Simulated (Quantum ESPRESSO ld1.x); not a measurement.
The run below uses ld1.x (Quantum ESPRESSO 7.5).

```
 &input
    zed=84.0,
    iswitch=1,
    rel=2,
    dft='BLYP',
    config='[Kr] 4d10 4f2 5s0 5p0',
    rel_dist='average',
    verbosity='high',
    lsmall=.true.,
    prefix='ld1',
    max_out_wfc=37,
    file_charge='ld1.rho',
 /
```

Command: `OMP_NUM_THREADS=1 ld1.x < ld1.in > ld1.out`

Output (excerpt):

```
     Program LD1 v.7.5 starts

     --------------------------- All-electron run ----------------------------

     dirac relativistic calculation

     atomic number is 84.00
     dft =BLYP   lsd =0 sic =0 latt =0  beta=0.20 tr2=1.0E-14
     Exchange-correlation= BLYP
                           (   1   3   1   3   0   0   0)
     mesh =2131 r(mesh) = 100.40211 a.u. xmin = -8.00 dx = 0.00800
     1 Ry =  13.60569312 eV, c = 137.03599908

     n l j   nl                  e(Ry)          e(Ha)          e(eV)
     Spin orbit split results
     1 0 0.5 1S 1( 2.00)   -6948.961588443   -3474.480794222 -94545.4388958
     2 0 0.5 2S 1( 2.00)   -1338.925348570    -669.462674285 -18217.0074072
     2 1 0.5 2P 1( 2.00)   -1290.818813289    -645.409406645 -17562.4846510
     2 1 1.5 2P 1( 4.00)   -1110.246382074    -555.123191037 -15105.6715654
     3 0 0.5 3S 1( 2.00)    -403.647480870    -201.823740435  -5491.9037546
     3 1 0.5 3P 1( 2.00)    -382.127866607    -191.063933304  -5199.1144868
     3 1 1.5 3P 1( 4.00)    -341.127705239    -170.563852620  -4641.2788732
     4 0 0.5 4S 1( 2.00)    -164.578004825     -82.289002412  -2239.1978284
     4 1 0.5 4P 1( 2.00)    -155.134853877     -77.567426938  -2110.7172145
     4 1 1.5 4P 1( 4.00)    -143.227277041     -71.613638520  -1948.7063783
     3 2 1.5 3D 1( 4.00)    -306.294174128    -153.147087064  -4167.3445385
     3 2 2.5 3D 1( 6.00)    -297.641897137    -148.820948568  -4049.6243130
     4 2 1.5 4D 1( 4.00)    -128.093309169     -64.046654585  -1742.7982557
     4 2 2.5 4D 1( 6.00)    -125.678701636     -62.839350818  -1709.9458466
     4 3 2.5 4F 1( 0.86)    -107.055725273     -53.527862636  -1456.5673451
     4 3 3.5 4F 1( 1.14)    -106.377521617     -53.188760809  -1447.3399143
     5 0 0.5 5S 1( 0.00)     -87.692091217     -43.846045608  -1193.1116824
     5 1 0.5 5P 1( 0.00)     -83.412635749     -41.706317874  -1134.8867246
     5 1 1.5 5P 1( 0.00)     -78.969288049     -39.484644025  -1074.4318993
     Averaged results
     1 0     1S 1( 2.00)   -6948.961588443   -3474.480794222 -94545.4388958
     2 0     2S 1( 2.00)   -1338.925348570    -669.462674285 -18217.0074072
     2 1     2P 1( 6.00)   -1170.437192479    -585.218596240 -15924.6092606
     3 0     3S 1( 2.00)    -403.647480870    -201.823740435  -5491.9037546
     3 1     3P 1( 6.00)    -354.794425695    -177.397212848  -4827.2240778
     4 0     4S 1( 2.00)    -164.578004825     -82.289002412  -2239.1978284
     4 1     4P 1( 6.00)    -147.196469319     -73.598234660  -2002.7099903
     3 2     3D 1(10.00)    -301.102807933    -150.551403967  -4096.7124032
     4 2     4D 1(10.00)    -126.644544649     -63.322272325  -1723.0868102
     4 3     4F 1( 2.00)    -106.668180327     -53.334090163  -1451.2945275
     5 0     5S 1( 0.00)     -87.692091217     -43.846045608  -1193.1116824
     5 1     5P 1( 0.00)     -80.450403949     -40.225201975  -1094.5835078

     final scf error:  9.8E-15 reached in  32 iterations

     Etot =  -43056.670864 Ry,  -21528.335432 Ha, -585815.850678 eV

     Ekin =   50858.908838 Ry,   25429.454419 Ha,  691970.706225 eV
     Encl = -104246.833335 Ry,  -52123.416668 Ha,-1418350.423405 eV
     Eh   =   11032.058704 Ry,    5516.029352 Ha,  150098.805236 eV
     Exc  =    -700.805071 Ry,    -350.402535 Ha,   -9534.938735 eV
```

Run on one thread of a shared host, so times are rough (Intel(R) Xeon(R) Processor @ 2.60GHz): 0.48 s of CPU time, 2 s wall, 32 iterations on 2131 mesh points.
